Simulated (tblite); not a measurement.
C$_{2}$H$_{10}$BN, charge -1, doublet, at the geometry of the source list (a state made from the parent by changing its charge; the spin is typed, not shown lowest); GFN1-xTB (tblite).

Here is a job for tblite.
```
$ tblite run mol.xyz --method gfn1 --charge -1 --spin 1 --json tblite.json --no-restart

# file mol.xyz
14

B      1.25460000     0.28220000     0.81690000
H      1.84900000    -0.72330000     1.06550000
H      1.76290000     0.91750000    -0.05490000
H      1.03460000     0.93010000     1.79660000
C     -0.10710000    -1.14110000    -0.83750000
N     -0.21740000    -0.18940000     0.25800000
C     -1.03850000     0.95350000    -0.11320000
H     -1.08970000    -1.47870000    -1.18160000
H      0.41760000    -0.66330000    -1.66360000
H      0.47850000    -1.99910000    -0.51580000
H     -0.63880000    -0.65320000     1.05850000
H     -2.04080000     0.64840000    -0.42920000
H     -0.55050000     1.48220000    -0.93080000
H     -1.11440000     1.63410000     0.73130000
```

It wrote (shortened):

```
xTB calculator
 | screened Coulomb repulsion
 | Coulomb electrostatics
 |  * isotropic Klopman-Ohno-Mataga-Nishimoto electrostatics
 |  * onsite third-order electrostatics
 | DFT-D3(BJ) dispersion correction

halogen bonding energy    0.0000000000000E+00 Eh
repulsion energy          1.7521131829711E-01 Eh
dispersion energy        -4.2465788990595E-03 Eh
number of electrons       2.7000000000000E+01 e
integral cutoff           2.1261634374110E+01 bohr

------------------------------------------------------------
  cycle        total energy    energy error   density error
------------------------------------------------------------
      1     -14.19794568357  -1.4368910E+01   5.0618527E-01
      2     -14.20385358000  -5.9078964E-03   3.0958258E-01
      3     -14.13880270747   6.5050873E-02   1.1609236E-01
      4     -14.19304601812  -5.4243311E-02   7.0281700E-02
      5     -14.20008370492  -7.0376868E-03   5.1337874E-02
      6     -14.18026585587   1.9817849E-02   6.8512823E-02
      7     -14.21938665388  -3.9120798E-02   1.7775133E-02
      8     -14.19938829167   1.9998362E-02   4.7697813E-02
      9     -14.20761855256  -8.2302609E-03   3.7751068E-02
     10     -14.22076723143  -1.3148679E-02   8.8602686E-03
     11     -14.21854758842   2.2196430E-03   1.7726253E-02
     12     -14.22157149430  -3.0239059E-03   1.3533207E-03
     13     -14.22150246191   6.9032393E-05   2.7734119E-03
     14     -14.22157438789  -7.1925979E-05   6.0964632E-04
     15     -14.22157800467  -3.6167830E-06   8.5907505E-05
     16     -14.22157799265   1.2021495E-08   8.7376313E-05
     17     -14.22157805805  -6.5404590E-08   3.1728894E-05
     18     -14.22157806808  -1.0029495E-08   1.2469312E-06
------------------------------------------------------------

electronic energy        -1.4392542807480E+01 Eh
total energy             -1.4221578068082E+01 Eh

Post processing:
 | Mayer-Wiberg bond orders

[Info] JSON dump of results written to 'tblite.json'
```
